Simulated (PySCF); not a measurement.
The PySCF input:
```python
from pyscf import gto, scf, dft

mol = gto.M(
    atom='''
Cl   -0.00000000   -0.00000000   -2.11796384
I     0.00000000    0.00000000    0.67934689
''',
    basis='def2-svp',
    ecp={'I': 'def2-svp'},
    spin=2,
    verbose=4,
)

mf = dft.UKS(mol)
mf.xc = 'pbe0'
mf.grids.atom_grid = (99, 590)
mf.grids.prune = None
mf.kernel()
```

Q: What does this run give for the total energy, HOMO energy?

A: 
The total energy is -757.5513 Eh. The HOMO energy is -7.57 eV.

These values are for triplet ICl (`spin=2`) at a stretched bond. This is an excited state: the molecule's ground state is a closed-shell singlet. The SCF solution isn't shown to be the lowest triplet either.

Q: Roughly what does it cost on one core?

A: about 11 core-seconds (a rough figure).
